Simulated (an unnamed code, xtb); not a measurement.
# Relative energy of two structures of C3H5FGe

Structure I is a singlet given by its coordinates and structure II is a singlet given by its coordinates. Both are isolated molecules in the gas phase, relaxed with PBE-D3(BJ)/def2-SVP.

I (Å):

```xyz
10

C    -0.0569   -0.3102   -1.2489
C    -0.4476    0.9318   -0.6910
C    -0.4683    1.2089    0.6979
F    -0.0926   -1.5924    1.3536
Ge   -1.4782   -0.8355    0.4697
H    -0.2526   -0.5069   -2.3129
H     0.7476   -0.9018   -0.7816
H    -1.1201    1.5509   -1.3159
H    -0.9648    2.1221    1.0566
H     0.2939    0.7720    1.3641
```

Close contacts (Å): C1–C2 1.42, C1–Ge5 2.29, C2–C3 1.42, C2–Ge5 2.35, C3–Ge5 2.29, F4–Ge5 1.81, C1–H6 1.10, C1–H7 1.10, C2–H8 1.11, C3–H9 1.10, C3–H10 1.10.

II (Å):

| atom | x (Å) | y (Å) | z (Å) |
| --- | --- | --- | --- |
| C | 0.7844 | 0.1398 | -1.1443 |
| C | -0.3651 | -0.2867 | -0.2871 |
| C | -0.4789 | -0.1454 | 1.0591 |
| F | -1.6994 | -0.3624 | 3.5905 |
| Ge | -2.1287 | -0.8121 | 1.9149 |
| H | 0.4486 | 0.8560 | -1.9259 |
| H | 1.2089 | -0.7284 | -1.6945 |
| H | 1.5918 | 0.6137 | -0.5531 |
| H | -1.2026 | -0.7683 | -0.8373 |
| H | 0.3430 | 0.3314 | 1.6279 |

Close contacts (Å): C1–C2 1.50, C2–C3 1.36, C3–Ge5 1.97, F4–Ge5 1.79, C1–H6 1.11, C1–H7 1.11, C1–H8 1.11, C2–H9 1.11, C3–H10 1.11.

**Question.** Estimate E(II) − E(I) at the level CCSD(T)/def2-SVP + ΔMP2/def2-TZVPP.

**Answer.** Too close to call at this level: CCSD(T)/def2-SVP + ΔMP2/def2-TZVPP gives E(II) − E(I) = −0.58 kcal/mol.

How the difference moves with the method:

| level | geometry | E(II) − E(I) (kcal/mol) | departure from the last row (kcal/mol) | job, with rough time for the two |
| --- | --- | --- | --- | --- |
| GFN2-xTB | GFN2-xTB | −3.29 | −2.71 | optimisation |
| HF/STO-3G | GFN2-xTB | −23.34 | −22.76 | single point, 3.1 s |
| r2SCAN-D4/def2-SVP | GFN2-xTB | +1.88 | +2.46 | single point, 15 s |
| PBE-D3(BJ)/def2-SVP | PBE-D3(BJ)/def2-SVP | +3.05 | +3.63 | optimisation, 2.1 min |
| HF/def2-SVP | PBE-D3(BJ)/def2-SVP | −12.85 | −12.27 | part of the CCSD(T) run |
| MP2/def2-SVP | PBE-D3(BJ)/def2-SVP | −1.66 | −1.07 | part of the CCSD(T) run |
| CCSD(T)/def2-SVP | PBE-D3(BJ)/def2-SVP | −4.64 | −4.06 | single point |
| CCSD(T)/def2-SVP + ΔMP2/def2-TZVPP | PBE-D3(BJ)/def2-SVP | −0.58 |  | single point, 2.8 min |

The largest departure from CCSD(T)/def2-SVP + ΔMP2/def2-TZVPP is that of HF/STO-3G, 22.76 kcal/mol. The last row adds to CCSD(T) the change of the MP2 difference between the two basis sets, here +4.06 kcal/mol, a large step that makes the value less sure.

With harmonic frequencies from PBE-D3(BJ)/def2-SVP (ideal gas, rigid rotor, one conformer each, 200 K, 1 atm): the zero-point term adds −0.22 kcal/mol; ΔH is −0.50 and ΔG −1.34 kcal/mol.

The correlated steps freeze 13 core orbitals; the filled d shell of Ge is correlated, in a basis made for valence electrons. Run with the unnamed code, xtb 6.7.1; the last row on 2 threads of AMD EPYC (Zen 3) on a shared host.
